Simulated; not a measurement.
Born–Oppenheimer molecular dynamics of ClH5N2Si (9 atoms, charge 0, multiplicity 1). It starts from a relaxed structure.

Theory: RKS revPBE-D4/6-31G*.

```json
{
 "ensemble": "NVT, Nosé–Hoover chain",
 "time step": "0.5 fs",
 "steps asked": "166",
 "set temperature": "700 K",
 "thermostat": "time constant 3 fs, chain length 1",
 "seed": "502104"
}
```

Frames 2.5 fs apart, positions in Å, forces in eV/Å.

Velocities at 45 fs (Å/ps):

```
Si -4.02 1.93 -0.38
Cl 0.47 -0.12 0.21
N 11.10 0.53 5.03
H 8.00 -22.13 -32.69
H -15.13 35.13 -34.04
H 14.89 -6.01 17.45
N -4.74 -2.31 -0.78
H -2.80 -5.10 9.98
H 2.12 -26.74 -16.54
```

```xyz
9
Properties=species:S:1:pos:R:3:forces:R:3 time_fs=45 energy_less_start_eV=0.740 T=517
Si 0.032 -0.071 -0.104 -1.97 1.10 2.99
Cl -0.045 -0.090 2.117 0.02 -0.12 -1.26
N 1.566 -0.084 -0.714 1.78 0.74 -1.18
H 1.738 -0.962 -1.258 0.70 1.31 0.34
H 2.017 0.852 -0.908 -0.08 -1.76 -0.27
H -0.736 1.204 -0.337 0.22 -0.03 -0.11
N -0.616 -1.538 -0.619 -2.90 -2.64 1.79
H -1.459 -2.082 -0.127 2.41 1.70 -1.29
H -0.632 -1.693 -1.606 -0.18 -0.30 -1.01
9
Properties=species:S:1:pos:R:3:forces:R:3 time_fs=47.5 energy_less_start_eV=0.570 T=832
Si 0.020 -0.065 -0.102 -0.46 -0.19 2.36
Cl -0.044 -0.091 2.116 -0.01 -0.16 -1.26
N 1.599 -0.082 -0.704 1.17 0.18 -1.79
H 1.775 -0.960 -1.320 0.20 2.23 1.12
H 1.971 0.878 -1.001 -0.16 -2.03 0.04
H -0.695 1.194 -0.297 -0.22 0.61 -0.31
N -0.635 -1.549 -0.619 -0.84 -1.29 -1.32
H -1.400 -2.048 -0.138 0.42 0.37 -0.23
H -0.631 -1.767 -1.654 -0.10 0.28 1.39
9
Properties=species:S:1:pos:R:3:forces:R:3 time_fs=50 energy_less_start_eV=0.554 T=872
Si 0.006 -0.059 -0.094 0.78 -1.14 1.56
Cl -0.043 -0.091 2.113 -0.03 -0.19 -1.27
N 1.639 -0.078 -0.700 -0.97 0.30 0.51
H 1.829 -0.840 -1.330 0.30 -0.57 -0.30
H 1.915 0.797 -1.104 0.58 0.75 -0.36
H -0.662 1.218 -0.272 -0.35 0.72 -0.39
N -0.657 -1.567 -0.625 3.41 2.16 -3.34
H -1.330 -2.001 -0.148 -3.68 -2.37 2.53
H -0.636 -1.833 -1.636 -0.05 0.34 1.07
9
Properties=species:S:1:pos:R:3:forces:R:3 time_fs=52.5 energy_less_start_eV=0.536 T=632
Si -0.006 -0.056 -0.084 1.20 -1.00 0.75
Cl -0.042 -0.092 2.109 -0.04 -0.20 -1.26
N 1.673 -0.073 -0.695 -1.54 1.40 1.25
H 1.896 -0.759 -1.355 0.29 -2.29 -0.97
H 1.891 0.756 -1.215 0.33 1.42 -0.02
H -0.650 1.275 -0.271 -0.07 0.04 -0.30
N -0.667 -1.576 -0.640 -1.09 0.48 3.06
H -1.411 -2.052 -0.060 0.93 0.59 -0.90
H -0.644 -1.879 -1.575 0.01 -0.44 -1.62
9
Properties=species:S:1:pos:R:3:forces:R:3 time_fs=55 energy_less_start_eV=0.702 T=351
Si -0.014 -0.055 -0.074 1.27 -0.67 0.05
Cl -0.041 -0.094 2.103 -0.05 -0.21 -1.18
N 1.696 -0.063 -0.688 -0.32 0.80 -2.24
H 1.964 -0.796 -1.413 -0.70 0.18 1.47
H 1.887 0.786 -1.304 -0.28 -0.47 1.32
H -0.643 1.327 -0.286 0.15 -0.57 -0.16
N -0.680 -1.582 -0.642 -1.90 -0.33 2.71
H -1.448 -2.074 -0.021 1.85 1.19 -1.72
H -0.651 -1.936 -1.590 -0.01 0.08 -0.24
9
Properties=species:S:1:pos:R:3:forces:R:3 time_fs=57.5 energy_less_start_eV=0.699 T=533
Si -0.019 -0.056 -0.063 1.60 -0.65 -0.54
Cl -0.040 -0.095 2.094 -0.09 -0.20 -1.03
N 1.719 -0.050 -0.689 -0.67 0.20 -2.25
H 1.995 -0.833 -1.391 -0.85 0.95 1.76
H 1.869 0.798 -1.321 -0.19 -0.68 1.20
H -0.628 1.346 -0.312 0.17 -0.77 -0.06
N -0.700 -1.589 -0.634 1.11 0.91 -1.50
H -1.385 -2.032 -0.075 -1.10 -0.74 0.71
H -0.658 -1.990 -1.622 0.02 0.99 1.71
9
Properties=species:S:1:pos:R:3:forces:R:3 time_fs=60 energy_less_start_eV=0.689 T=1072
Si -0.021 -0.058 -0.050 2.17 -1.01 -0.94
Cl -0.039 -0.098 2.081 -0.14 -0.17 -0.75
N 1.745 -0.030 -0.700 -2.84 -0.07 2.10
H 1.982 -0.831 -1.248 0.21 -1.02 -0.46
H 1.833 0.777 -1.268 0.41 1.37 -0.89
H -0.596 1.320 -0.353 -0.02 -0.48 -0.01
N -0.723 -1.593 -0.628 2.82 2.74 -1.42
H -1.377 -2.027 -0.100 -2.82 -1.82 2.27
H -0.666 -2.002 -1.564 0.20 0.47 0.11
9
Properties=species:S:1:pos:R:3:forces:R:3 time_fs=62.5 energy_less_start_eV=0.946 T=968
Si -0.020 -0.064 -0.035 2.57 -1.53 -1.28
Cl -0.037 -0.102 2.062 -0.18 -0.13 -0.28
N 1.767 -0.004 -0.707 -3.86 0.38 3.51
H 1.976 -0.887 -1.083 0.80 -1.28 -1.31
H 1.809 0.822 -1.247 0.62 0.83 -1.45
H -0.557 1.258 -0.407 -0.40 0.29 -0.05
N -0.741 -1.587 -0.625 -2.01 0.93 5.29
H -1.509 -2.112 -0.017 2.04 1.49 -1.56
H -0.663 -1.993 -1.491 0.42 -0.98 -2.87
9
Properties=species:S:1:pos:R:3:forces:R:3 time_fs=65 energy_less_start_eV=1.020 T=587
Si -0.014 -0.072 -0.024 2.60 -1.43 -1.76
Cl -0.037 -0.105 2.044 -0.18 -0.09 0.18
N 1.772 0.020 -0.700 -2.97 -0.73 1.19
H 2.009 -0.985 -0.997 0.13 2.28 -0.41
H 1.820 0.896 -1.296 0.44 -1.94 0.06
H -0.542 1.215 -0.459 -0.56 0.62 -0.02
N -0.764 -1.579 -0.605 -1.59 -0.94 1.57
H -1.538 -2.121 -0.010 2.16 1.58 -1.61
H -0.641 -2.019 -1.541 -0.03 0.64 0.81
9
Properties=species:S:1:pos:R:3:forces:R:3 time_fs=67.5 energy_less_start_eV=0.802 T=653
Si -0.003 -0.082 -0.018 2.12 -0.68 -2.29
Cl -0.037 -0.108 2.030 -0.15 -0.06 0.53
N 1.764 0.037 -0.689 -2.60 -0.90 0.98
H 2.045 -0.957 -0.952 0.12 1.97 -0.37
H 1.853 0.864 -1.339 0.21 -1.66 0.28
H -0.560 1.210 -0.501 -0.33 0.17 0.20
N -0.788 -1.574 -0.583 2.60 1.28 -2.59
H -1.462 -2.056 -0.079 -1.73 -1.19 1.40
H -0.624 -2.011 -1.551 -0.24 1.07 1.86
9
Properties=species:S:1:pos:R:3:forces:R:3 time_fs=70 energy_less_start_eV=0.518 T=825
Si 0.010 -0.091 -0.018 1.36 0.12 -2.49
Cl -0.036 -0.111 2.018 -0.09 -0.04 0.76
N 1.746 0.050 -0.674 -3.02 0.12 2.21
H 2.090 -0.837 -0.935 0.95 -1.41 -0.59
H 1.895 0.752 -1.369 0.07 0.62 -0.75
H -0.594 1.215 -0.529 0.01 -0.34 0.41
N -0.800 -1.565 -0.571 2.10 2.29 0.01
H -1.476 -2.054 -0.073 -1.57 -1.08 1.33
H -0.619 -1.952 -1.472 0.19 -0.27 -0.89
9
Properties=species:S:1:pos:R:3:forces:R:3 time_fs=72.5 energy_less_start_eV=0.534 T=594
Si 0.025 -0.100 -0.022 0.58 0.52 -2.25
Cl -0.037 -0.114 2.009 -0.02 -0.02 0.89
N 1.719 0.060 -0.654 -1.25 -0.45 0.49
H 2.174 -0.789 -0.946 0.30 -1.01 0.38
H 1.934 0.677 -1.428 -0.51 0.88 -0.11
H -0.623 1.202 -0.530 0.22 -0.45 0.45
N -0.804 -1.549 -0.560 -1.45 0.01 3.24
H -1.563 -2.103 -0.004 1.90 1.39 -1.31
H -0.605 -1.913 -1.446 0.23 -0.87 -1.77
```

Of the whole run (83 fs, mean temperature of the second half 699 K): The conserved energy stayed within 2.3 meV per atom of its start (net change 0.68 meV per atom), so the integration is sound. A run of 0.083 ps of so small a system gives no equilibrium averages.

Run time: 6.3 min on 2 threads of Intel(R) Xeon(R) Platinum 8259CL CPU @ 2.50GHz (Skylake/Cascade Lake), with other jobs on the host, peak memory 0.13 GiB.
